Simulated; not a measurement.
Spin polarisation of the 5f6 shell in Pu2+. Start: [Rn] 5f(up 3, down 3); electrons of 5f are moved from spin down to spin up, other shells keep equal spins. Calculated with a radial shooting solver on a logarithmic mesh with Libxc functionals: scalar-relativistic Kohn-Sham, LDA (Slater exchange, Perdew-Wang correlation), spin-polarised, spherical densities, finite nucleus; Fermi nuclear charge, rms radius of each element as measured or else 0.836 A^(1/3) + 0.57 fm.

| moment (Bohr magnetons) | E - E(0) (eV) | e(5f up) (eV) | e(5f down) (eV) | 6p down minus up (eV) | 6s down minus up (eV) |
|---|---|---|---|---|---|
| 0 | 0.000 | -15.457 | -15.457 | 0.000 | 0.000 |
| 1 | -0.121 | -15.688 | -15.203 | 0.383 | 0.495 |
| 2 | -0.485 | -15.895 | -14.926 | 0.766 | 0.991 |
| 3 | -1.090 | -16.078 | -14.624 | 1.151 | 1.488 |
| 4 | -1.939 | -16.236 | -14.297 | 1.539 | 1.988 |
| 5 | -3.030 | -16.368 | -13.945 | 1.930 | 2.490 |
| 6 | -4.363 | -16.472 | -13.564 | 2.324 | 2.995 |

At moment 6 the spin-polarisation energy is -4.363 eV and the 5f exchange splitting 2.908 eV, that is 0.485 eV per Bohr magneton; E = -I m^2/4 would give I = 0.485 eV.

Timing: 7 timed runs behind this took 0.39 to 0.42 s of wall time each (median 0.41 s), on one thread (processor not recorded).
